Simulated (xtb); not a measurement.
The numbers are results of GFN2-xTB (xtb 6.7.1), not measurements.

```
xtb start.xyz --ohess tight --gfn 2 --chrg 0 --uhf 0 --iterations 400

# start.xyz
5

C      2.365593     0.169739     1.066947
N      1.261704     0.090531     0.686524
C     -0.119174    -0.008551     0.210644
C     -1.251765    -0.089818    -0.179671
H     -2.256358    -0.161901    -0.525875
```

Output:

```
[...]
          :  electronic temp.          300.0000000     K    :
          :  accuracy                    1.0000000          :
          :  -> integral cutoff          0.2500000E+02      :
          :  -> integral neglect         0.1000000E-07      :
          :  -> SCF convergence          0.1000000E-05 Eh   :
          :  -> wf. convergence          0.1000000E-03 e    :
          :  Broyden damping             0.4000000          :
          :  net charge                          0          :
          :  unpaired electrons                  0          :
          ...................................................

 iter      E             dE          RMSdq      gap      omega  full diag
   1     -9.9479407 -0.994794E+01  0.124E-04    4.73       0.0  T
   2     -9.9479407  0.112966E-09  0.188E-04    4.73     237.4  T
   3     -9.9479407 -0.198938E-09  0.151E-05    4.73    2964.5  T

   *** convergence criteria satisfied after 3 iterations ***

         #    Occupation            Energy/Eh            Energy/eV
      -------------------------------------------------------------
         1        2.0000           -0.6768464             -18.4179
       ...           ...                  ...                  ...
         3        2.0000           -0.6168073             -16.7842
         4        2.0000           -0.5346800             -14.5494
         5        2.0000           -0.5346800             -14.5494
         6        2.0000           -0.5293344             -14.4039
         7        2.0000           -0.4409114             -11.9978
         8        2.0000           -0.4377106             -11.9107
         9        2.0000           -0.4377106             -11.9107 (HOMO)
        10                         -0.2637256              -7.1763 (LUMO)
        11                         -0.2637256              -7.1763
        12                         -0.1179089              -3.2085
        13                         -0.1179089              -3.2085
        14                          0.0204937               0.5577
       ...                                ...                  ...
        17                          1.5400778              41.9077
      -------------------------------------------------------------
                  HL-Gap            0.1739850 Eh            4.7344 eV
             Fermi-level           -0.3507181 Eh           -9.5435 eV


         :::::::::::::::::::::::::::::::::::::::::::::::::::::
         ::                     SUMMARY                     ::
         :::::::::::::::::::::::::::::::::::::::::::::::::::::
         :: total energy              -9.694955251119 Eh    ::
         :: gradient norm              0.000036961057 Eh/a0 ::
         :: HOMO-LUMO gap              4.734372520509 eV    ::
         ::.................................................::
         :: SCC energy                -9.947941179721 Eh    ::
         :: -> isotropic ES           -0.009750369658 Eh    ::
         :: -> anisotropic ES         -0.000734692197 Eh    ::
         :: -> anisotropic XC          0.021926340397 Eh    ::
         :: -> dispersion             -0.002072618290 Eh    ::
         :: repulsion energy           0.252985928602 Eh    ::
         :: add. restraining           0.000000000000 Eh    ::
         :: total charge               0.000000000000 e     ::
         :::::::::::::::::::::::::::::::::::::::::::::::::::::

           -------------------------------------------------
          |                Numerical Hessian                |
           -------------------------------------------------
step length          :   0.00500
SCC accuracy         :   0.30000
Hessian scale factor :   1.00000
frozen atoms in %    :   0.00000    0
RMS gradient         :   0.00004
estimated CPU  time      0.00 min
estimated wall time      0.00 min

writing file <hessian>.

 vibrational frequencies (cm⁻¹)
eigval :        0.00     0.00     0.00     0.00     0.00   194.45
eigval :      194.54   385.85   385.89   639.55   639.60   979.79
eigval :     2149.40  2276.59  3409.59
           -------------------------------------------------
          |                Property Printout                |
           -------------------------------------------------

    * Orbital Energies and Occupations

         #    Occupation            Energy/Eh            Energy/eV
      -------------------------------------------------------------
         1        2.0000           -0.6768465             -18.4179
         2        2.0000           -0.6525687             -17.7573
         3        2.0000           -0.6168074             -16.7842
         4        2.0000           -0.5346801             -14.5494
         5        2.0000           -0.5346801             -14.5494
         6        2.0000           -0.5293343             -14.4039
         7        2.0000           -0.4409113             -11.9978
         8        2.0000           -0.4377106             -11.9107
         9        2.0000           -0.4377106             -11.9107 (HOMO)
        10                         -0.2637255              -7.1763 (LUMO)
        11                         -0.2637255              -7.1763
        12                         -0.1179090              -3.2085
        13                         -0.1179090              -3.2085
        14                          0.0204936               0.5577
        15                          0.2817021               7.6655
        16                          0.9502717              25.8582
        17                          1.5400777              41.9076
      -------------------------------------------------------------
                  HL-Gap            0.1739851 Eh            4.7344 eV
             Fermi-level           -0.3507180 Eh           -9.5435 eV

     #   Z          covCN         q      C6AA      α(0)
     1   6 C        0.917    -0.138    39.902    10.575
     2   7 N        1.822     0.076    20.563     6.719
     3   6 C        1.898     0.050    29.844     8.823
     4   6 C        1.910    -0.088    33.528     9.351
Molecule has the following symmetry elements: (Cinf) (sigma)
It seems to be the Cinfv point group
     5   1 H        0.928     0.100     1.786     2.090

 Mol. C6AA /au·bohr⁶  :        548.469888
 Mol. C8AA /au·bohr⁸  :      14479.734411
 Mol. α(0) /au        :         37.557919

Wiberg/Mayer (AO) data.
largest (>0.10) Wiberg bond orders for each atom

 ---------------------------------------------------------------------------
     #   Z sym  total        # sym  WBO       # sym  WBO       # sym  WBO
 ---------------------------------------------------------------------------
     1   6 C    2.784 --     2 N    2.463     4 C    0.278
     2   7 N    3.718 --     1 C    2.463     3 C    1.222
     3   6 C    3.972 --     4 C    2.703     2 N    1.222
     4   6 C    3.972 --     3 C    2.703     5 H    0.969     1 C    0.278
     5   1 H    0.990 --     4 C    0.969
 ---------------------------------------------------------------------------

Topologies differ in total number of bonds
Writing topology from bond orders to xtbtopo.mol

molecular dipole:
                 x           y           z       tot (Debye)
 q only:       -0.641      -0.046      -0.221
   full:       -1.062      -0.076      -0.366       2.861
molecular quadrupole (traceless):
                xx          xy          yy          xz          yz          zz
 q only:       -0.751      -0.098       0.611      -0.929      -0.067       0.140
  q+dip:        0.243       0.008       0.133      -0.719      -0.052      -0.376
   full:       -2.891      -0.352       1.985      -2.446      -0.176       0.906

           -------------------------------------------------
          |                Geometry Summary                 |
           -------------------------------------------------

      molecular mass/u    :       51.0468517
   center of mass at/Å    :        0.5155182       0.0369880       0.4293699
  moments of inertia/u·Å² :        0.1944830E-11   0.1001359E+03   0.1001359E+03
rotational constants/cm⁻¹ :        0.8667921E+13   0.1683475E+00   0.1683475E+00

 * 4 selected distances

     #   Z          #   Z                                           value/Å
     1   6 C        2   7 N                                       1.1715527
     2   7 N        3   6 C                                       1.2950732 (max)
     3   6 C        4   6 C                                       1.2022686
     4   6 C        5   1 H                                       1.0476979 (min)

 * 3 distinct bonds (by element types)

   Z      Z             #   av. dist./Å        max./Å        min./Å
   1 H    6 C           1     1.0476979     1.0476979     1.0476979
   6 C    6 C           1     1.2022686     1.2022686     1.2022686
   6 C    7 N           2     1.2333129     1.2950732     1.1715527

           -------------------------------------------------
          |               Frequency Printout                |
           -------------------------------------------------
 vibrational frequencies (cm⁻¹)
eigval :        0.00     0.00     0.00     0.00     0.00   194.45
eigval :      194.54   385.85   385.89   639.55   639.60   979.79
eigval :     2149.40  2276.59  3409.59
 reduced masses (amu)
   1: 11.21   2: 10.96   3: 12.36   4: 12.35   5: 12.62   6: 12.00   7: 12.01   8: 12.06
   9: 12.06  10:  3.41  11:  3.41  12: 12.00  13: 12.67  14: 11.55  15:  2.49
 IR intensities (km·mol⁻¹)
   1:  3.46   2:  2.79   3:  0.00   4:  0.00   5:  0.67   6:  3.23   7:  3.21   8:  6.29
   9:  6.29  10: 12.53  11: 12.48  12:  1.69  13:  2.15  14:  0.27  15: 18.90
 Raman intensities (Ä⁴*amu⁻¹)
   1:  0.00   2:  0.00   3:  0.00   4:  0.00   5:  0.00   6:  0.00   7:  0.00   8:  0.00
   9:  0.00  10:  0.00  11:  0.00  12:  0.00  13:  0.00  14:  0.00  15:  0.00
 output can be read by thermo (or use thermo option).
 writing <g98.out> molden fake output.
 recommended (thermochemical) frequency scaling factor: 1.0
           -------------------------------------------------
          |             Thermodynamic Functions             |
           -------------------------------------------------

cin symmetry found (for desy threshold:  0.10E+00) used in thermo

          ...................................................
          :                      SETUP                      :
          :.................................................:
          :  # frequencies                          10      :
          :  # imaginary freq.                       0      :
          :  linear?                              true      :
          :  only rotor calc.                    false      :
          :  symmetry                              cin      :
          :  rotational number                       1      :
          :  scaling factor                  1.0000000      :
          :  rotor cutoff                   50.0000000 cm⁻¹ :
          :  imag. cutoff                  -20.0000000 cm⁻¹ :
          :.................................................:

    mode    ω/cm⁻¹     T·S(HO)/kcal·mol⁻¹    T·S(FR)/kcal·mol⁻¹   T·S(vib)
   ------------------------------------------------------------------------
       1    194.45    -0.65146 ( 99.56%)    -0.65383 (  0.44%)    -0.65147
       2    194.54    -0.65118 ( 99.57%)    -0.65368 (  0.43%)    -0.65120
   ------------------------------------------------------------------------

   temp. (K)  partition function   enthalpy   heat capacity  entropy
                                   cal/mol     cal/K/mol   cal/K/mol   J/K/mol
 298.15  VIB   4.19                 1320.782      8.997      7.277
         ROT  0.123E+04              592.502      1.987     16.128
         INT  0.516E+04             1913.283     10.985     23.405
         TR   0.353E+27             1481.254      4.968     37.697
         TOT                        3394.5373    15.9527    61.1014   255.6483

       T/K    H(0)-H(T)+PV         H(T)/Eh          T*S/Eh         G(T)/Eh
   ------------------------------------------------------------------------
    298.15    0.540954E-02    0.310509E-01    0.290312E-01    0.201963E-02
   ------------------------------------------------------------------------

         :::::::::::::::::::::::::::::::::::::::::::::::::::::
         ::                  THERMODYNAMIC                  ::
         :::::::::::::::::::::::::::::::::::::::::::::::::::::
         :: total free energy          -9.692935624845 Eh   ::
         ::.................................................::
         :: total energy               -9.694955251112 Eh   ::
         :: zero point energy           0.025641332740 Eh   ::
         :: G(RRHO) w/o ZPVE           -0.023621706473 Eh   ::
         :: G(RRHO) contrib.            0.002019626267 Eh   ::
         :::::::::::::::::::::::::::::::::::::::::::::::::::::

optimized geometry written to: xtbopt.xyz

           -------------------------------------------------
          | TOTAL ENERGY               -9.694955251112 Eh   |
          | TOTAL ENTHALPY             -9.663904378881 Eh   |
          | TOTAL FREE ENERGY          -9.692935624845 Eh   |
          | GRADIENT NORM               0.000036822564 Eh/α |
          | HOMO-LUMO GAP               4.734376066968 eV   |
           -------------------------------------------------

------------------------------------------------------------------------
```

Cost: around 0.06 core-seconds (rough).
